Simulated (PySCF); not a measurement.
HF₂O (SMILES F[OH+]F), charge +1, singlet, geometry from GFN2-xTB; HF/6-311G** run with PySCF.

Input for PySCF:
```python
from pyscf import gto, scf

mol = gto.M(
    atom='''
F    -0.021022    1.090998   -0.294972
O     0.159189    0.002840    0.494662
F    -0.050006   -1.095741   -0.273088
H    -0.634258    0.019968    1.155242
''',
    basis='6-311g**',
    charge=1,
    spin=0,
    verbose=4,
)

mf = scf.RHF(mol)
mf.diis = False
mf.damp = 0.6
mf.diis_start_cycle = 200
mf.max_cycle = 150
mf.kernel()
mf.analyze()
```

Question: What does PySCF print? Leave out banner, timings and long lists.

Answer: 
```
PySCF version 2.14.0

[INPUT] verbose = 4
[INPUT] num. atoms = 4
[INPUT] num. electrons = 26
[INPUT] charge = 1
[INPUT] spin (= nelec alpha-beta = 2S) = 0
[INPUT] symmetry False subgroup None
[INPUT] Mole.unit = angstrom
[INPUT] Symbol           X                Y                Z      unit          X                Y                Z       unit  Magmom
[...]
nuclear repulsion = 84.8758523948497
number of shells = 28
number of NR pGTOs = 101
number of NR cGTOs = 60
basis = 6-311g**
ecp = {}

******** <class 'pyscf.scf.hf.RHF'> ********
method = RHF
initial guess = minao
damping factor = 0.6
level_shift factor = 0
DIIS disabled
SCF conv_tol = 1e-09
SCF conv_tol_grad = None
SCF max_cycles = 150
direct_scf = True
direct_scf_tol = 1e-13
Set gradient conv threshold to 3.16228e-05
Initial guess from minao.
init E= -274.397957141149
[...]
cycle= 1 E= -273.437235272672  delta_E= 0.961  |g|= 1.13  |ddm|= 1.61
[...]
cycle= 2 E= -273.655441581752  delta_E= -0.218  |g|= 0.413  |ddm|= 0.435
[...]
cycle= 3 E= -273.684230285016  delta_E= -0.0288  |g|= 0.228  |ddm|= 0.153
[...]
cycle= 4 E= -273.693201367564  delta_E= -0.00897  |g|= 0.146  |ddm|= 0.0855
[...]
cycle= 5 E= -273.697158068356  delta_E= -0.00396  |g|=  0.1  |ddm|= 0.0574
[...]
cycle= 6 E= -273.699174385198  delta_E= -0.00202  |g|= 0.072  |ddm|= 0.041
[...]
cycle= 7 E= -273.700286154014  delta_E= -0.00111  |g|= 0.0532  |ddm|= 0.0303
[...]
cycle= 8 E= -273.700928905744  delta_E= -0.000643  |g|= 0.0402  |ddm|= 0.0229
[...]
cycle= 9 E= -273.70131195855  delta_E= -0.000383  |g|= 0.0307  |ddm|= 0.0175
[...]
cycle= 10 E= -273.701545005751  delta_E= -0.000233  |g|= 0.0238  |ddm|= 0.0136
[...]
cycle= 11 E= -273.701688907941  delta_E= -0.000144  |g|= 0.0186  |ddm|= 0.0106
[...]
cycle= 12 E= -273.701778764779  delta_E= -8.99e-05  |g|= 0.0146  |ddm|= 0.00832
[...]
cycle= 13 E= -273.701835375064  delta_E= -5.66e-05  |g|= 0.0115  |ddm|= 0.00658
[...]
cycle= 14 E= -273.701871306308  delta_E= -3.59e-05  |g|= 0.00917  |ddm|= 0.00523
[...]
cycle= 15 E= -273.701894262706  delta_E= -2.3e-05  |g|= 0.00731  |ddm|= 0.00417
[...]
cycle= 16 E= -273.701909019239  delta_E= -1.48e-05  |g|= 0.00585  |ddm|= 0.00333
[...]
cycle= 17 E= -273.701918561031  delta_E= -9.54e-06  |g|= 0.00469  |ddm|= 0.00268
[...]
cycle= 18 E= -273.701924767485  delta_E= -6.21e-06  |g|= 0.00378  |ddm|= 0.00216
[...]
cycle= 19 E= -273.701928828999  delta_E= -4.06e-06  |g|= 0.00305  |ddm|= 0.00174
[...]
[...]
[...]
cycle= 31 E= -273.701936906591  delta_E= -4.39e-08  |g|= 0.00031  |ddm|= 0.00018
[...]
cycle= 32 E= -273.701936938233  delta_E= -3.16e-08  |g|= 0.000263  |ddm|= 0.000152
[...]
cycle= 33 E= -273.701936961163  delta_E= -2.29e-08  |g|= 0.000223  |ddm|= 0.000129
[...]
cycle= 34 E= -273.701936977881  delta_E= -1.67e-08  |g|= 0.00019  |ddm|= 0.00011
[...]
cycle= 35 E= -273.701936990132  delta_E= -1.23e-08  |g|= 0.000163  |ddm|= 9.43e-05
[...]
cycle= 36 E= -273.701936999157  delta_E= -9.02e-09  |g|= 0.00014  |ddm|= 8.07e-05
[...]
cycle= 37 E= -273.701937005831  delta_E= -6.67e-09  |g|= 0.00012  |ddm|= 6.93e-05
[...]
cycle= 38 E= -273.70193701079  delta_E= -4.96e-09  |g|= 0.000103  |ddm|= 5.96e-05
[...]
cycle= 39 E= -273.701937014485  delta_E= -3.69e-09  |g|= 8.91e-05  |ddm|= 5.14e-05
[...]
cycle= 40 E= -273.701937017247  delta_E= -2.76e-09  |g|= 7.7e-05  |ddm|= 4.43e-05
[...]
cycle= 41 E= -273.701937019317  delta_E= -2.07e-09  |g|= 6.67e-05  |ddm|= 3.83e-05
[...]
cycle= 42 E= -273.701937020872  delta_E= -1.56e-09  |g|= 5.78e-05  |ddm|= 3.31e-05
[...]
cycle= 43 E= -273.701937022043  delta_E= -1.17e-09  |g|= 5.01e-05  |ddm|= 2.87e-05
[...]
cycle= 44 E= -273.701937022926  delta_E= -8.83e-10  |g|= 4.35e-05  |ddm|= 2.49e-05
[...]
cycle= 45 E= -273.701937023593  delta_E= -6.67e-10  |g|= 3.78e-05  |ddm|= 2.16e-05
[...]
cycle= 46 E= -273.701937024097  delta_E= -5.05e-10  |g|= 3.29e-05  |ddm|= 1.87e-05
[...]
cycle= 47 E= -273.701937024479  delta_E= -3.81e-10  |g|= 2.86e-05  |ddm|= 1.63e-05
[...]
Extra cycle  E= -273.701937025127  delta_E= -6.48e-10  |g|= 1.94e-05  |ddm|= 3.54e-05
converged SCF energy = -273.701937025127
**** SCF Summaries ****
Total Energy =                        -273.701937025126540
Nuclear Repulsion Energy =              84.875852394849730
One-electron Energy =                 -540.707733096531229
Two-electron Energy =                  182.129943676554944
Two-electron Coulomb Energy =          210.308537529262338
DFT Exchange-Correlation Energy =      -28.178593852707394
HOMO-LUMO gap [eV] =                    20.784595153126386
**** MO energy ****
[...]
 ** Mulliken pop on meta-lowdin orthogonal AOs  **
 ** Mulliken pop  **
 ** Mulliken atomic charges  **
charge of    0F =      0.08411
charge of    1O =      0.32877
charge of    2F =      0.08411
charge of    3H =      0.50300

WARN: System has nonzero charge 1; the dipole moment is origin-dependent.
Location of origin: [0. 0. 0.]

Dipole moment(X, Y, Z, Debye): -1.61787,  0.04995,  2.84811
```
